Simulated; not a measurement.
CCl2, SMILES `Cl[C]Cl` (charge 0, multiplicity 1).

Cartesian coordinates (Å):
```xyz
3

Cl     1.3949    -0.3278     0.0000
C     -0.0004     0.6573     0.0000
Cl    -1.3945    -0.3295     0.0000
```
Charge 0, multiplicity 1.

Task: Give the natural occupations of the active orbitals, the CASSCF energy and the corrected energy for frozen-core fic-MRCISD+Q@CASSCF(2e,2o)/cc-pVTZ // PBE0-D3(BJ)/def2-TZVP.

Result: 
The natural occupations is 1.93, 0.07, the CASSCF energy is -956.8273 Ha and the corrected energy comes out as -957.3646 Ha. The weight of the reference is 0.864.
